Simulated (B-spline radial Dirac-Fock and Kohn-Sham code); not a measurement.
Core and valence levels of Pu⁶³⁺

System: the Pu⁶³⁺ ion, configuration [Ar] 3d10 4s2 4p1; nuclear rms radius 5.8948 fm (A = 244).

The run's input, task.json:

```json
{"items": [{
  "Z": 94,
  "q": 63,
  "cfg": [[1, 0, 2], [2, 0, 2], [2, 1, 6], [3, 0, 2], [3, 1, 6], [3, 2, 10], [4, 0, 2], [4, 1, 1]],
  "A": 244,
  "rrms": 5.8948,
  "do": ["binding"]
}]}
```

Run with: `python xray_run.py task.json out`

The computed values come from a B-spline atomic structure program: relaxed Dirac-Fock hole states (ΔSCF) with Breit and QED corrections and a finite nucleus. No correlation. Energies are counted from the vacuum level.

All terms are in eV, carry their sign (relaxation lowers the binding energy) and add up to the binding energy; ⟨r⟩ is the mean radius of the orbital in the initial state.

```
  subshell  −ε (Koopmans)  relaxation    Breit      QED  binding energy  ⟨r⟩ (bohr)
    K (1s)       126658.9      -61.48  -516.56  -276.90        125804.0       0.013
   L1 (2s)        27188.6      -22.41   -66.18   -46.73         27053.2       0.055
L2 (2p1/2)        26363.7      -27.63  -108.53    -4.25         26223.2       0.044
L3 (2p3/2)        22078.1      -22.01   -57.53    -6.32         21992.3       0.054
   M1 (3s)         9691.5       -4.07   -15.02   -11.46          9661.0       0.140
M2 (3p1/2)         9325.4       -5.02   -24.27    -1.45          9294.7       0.131
M3 (3p3/2)         8278.6       -3.71   -12.56    -1.87          8260.4       0.148
M4 (3d3/2)         7731.6       -5.35   -11.28     0.68          7715.6       0.128
M5 (3d5/2)         7520.2       -4.77    -7.82     0.16          7507.8       0.133
   N1 (4s)         4740.0       -0.42    -5.23    -3.92          4730.5       0.277
 N2,3 (4p)         4353.9       -0.38    -5.51    -0.61          4347.4       0.296
```

For the deepest level, K (1s), the Breit terms make up -0.411 % of the binding energy, QED -0.220 % and orbital relaxation -0.049 %.

Spin-orbit splittings: 2p 4231.0 eV, 3p 1034.2 eV, 3d 207.9 eV.

Going to the tabulated ground configuration of the next ion removes an electron from N2,3 (4p), computed at 4347.4 eV. NIST lists 4585 ± 19 eV as the ionisation energy of this species (theoretical), +237.60 eV from the computed value. Where a p, d or f shell is open in either ion the computed value averages over both j values and all terms, while the table refers to the lowest levels; that difference holds spin-orbit splitting (largest in heavy or highly charged ions), term energies where several electrons share open shells, and correlation, and it can reach 10 % or more.
